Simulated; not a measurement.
Reaction (ligand exchange at a B–C bond): `B/C=C(/C)F` + `O[SiH2][GeH3]` → `BO[SiH2][GeH3]` + `C=C(C)F`

Isolated molecules relaxed with PBE0-D4/def2-TZVP; ΔE leaves out vibrations. CBS: MP2 limit from def2 TZ/QZ plus the TZ coupled-cluster correction, frozen cores. Functionals use def2-TZVPP. For Ge outer-core shells are correlated without core-valence functions, which leaves a few kJ/mol of doubt a bond. Scalar relativity is left out up to krypton. One conformer a species, not always the lowest.

```csv
level,ΔE (eV)
r2SCAN-D4,-1.02
ωB97X-V,-1.08
ωB97M-V,-1.08
HF/def2-TZVPP,-1.14
```

Q: What does CCSD(T)/CBS give? (Estimate.)

A: The calculation gave: -1.10 eV. The listed levels differ from it by 0.08, 0.02, 0.02, -0.04 eV.

Largest T1 diagnostic among the species: 0.013.

CCSD(T)/CBS has its own doubt, a few kJ/mol and more with outer-core shells, so smaller differences from it don't rank the levels.

Wall-clock times of runs on species here: PBE0-D4/def2-TZVP vibrational analysis (3 runs), 53 s to 3.3 min each. They ran on 2 to 4 threads of Arm Neoverse N1 or Arm Neoverse V1 (where recorded). Some shared hosts; development build.
